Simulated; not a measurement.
Reactions of CH7SbSi2 (`[SiH3][SiH]1[CH2][SbH]1`).

Calculated with an electronic-structure code (gas phase, PBE0-D4/def2-TZVP geometries, no zero-point term in ΔE). CCSD(T)/CBS is the MP2 limit (def2-TZVPP, def2-QZVPP) plus CCSD(T) − MP2 in def2-TZVPP, frozen cores. DFT in def2-TZVPP. B3LYP here is the variant with VWN-RPA as its local correlation; programs differ in this. Elements past krypton have def2 core potentials. For Sb outer-core shells are correlated without core-valence functions, which leaves a few kJ/mol of doubt a bond. Each species was taken in one conformer, which may not be the lowest.

```csv
reaction,B3LYP-D4 (eV),B2PLYP (eV),PBE0-D4 (eV),ωB97M-V (eV)
`[SiH3][SiH]1[CH2][SbH]1` + `[OH][Al]([SH])[Cl]` → `[SiH3][O][Al]([SH])[Cl]` + `[CH2]1[SiH2][SbH]1`,-0.95,-1.01,-0.77,-0.98
`[SiH3][SiH]1[CH2][SbH]1` + `OC(S)S` → `OC(S)S[SiH3]` + `[CH2]1[SiH2][SbH]1`,-0.43,-0.46,-0.37,-0.48
`[SiH3][SiH]1[CH2][SbH]1` + `CC#CS` → `CC#CS[SiH3]` + `[CH2]1[SiH2][SbH]1`,-0.43,-0.47,-0.38,-0.49
`[SiH3][SiH]1[CH2][SbH]1` + `CCB(O)S` → `CCB(S)O[SiH3]` + `[CH2]1[SiH2][SbH]1`,-0.74,-0.77,-0.55,-0.76
`[SiH3][SiH]1[CH2][SbH]1` + `CO[SiH](N)O` → `CO[SiH](N)O[SiH3]` + `[CH2]1[SiH2][SbH]1`,-0.96,-0.98,-0.76,-0.97
`[SiH3][SiH]1[CH2][SbH]1` + `N=C(O)F` → `O/C(F)=N/[SiH3]` + `[CH2]1[SiH2][SbH]1`,-0.36,-0.41,-0.22,-0.40
```

(1) Give the CCSD(T)/CBS values in the same order. (Best estimate.)

Largest T1 diagnostic: 0.014, for `[SiH3][SiH]1[CH2][SbH]1`.

Results:

(1) Computed: -0.94, -0.44, -0.44, -0.72, -0.92, -0.33 eV.

Wall-clock times of runs on species here (6 to 15 atoms): PBE0-D4/def2-TZVPP single point (14 runs), 1.2 to 3.5 s each on 2 to 4 threads, plus one NVIDIA H100 GPU for 2 of the runs; PBE0-D4/def2-TZVP vibrational analysis (10 runs), 36 s to 3 min each on 2 to 4 threads. They ran on various AMD EPYC, Arm Neoverse and Intel Xeon processors (where recorded). Some hosts and some GPUs were shared with other jobs. The program was a development build.
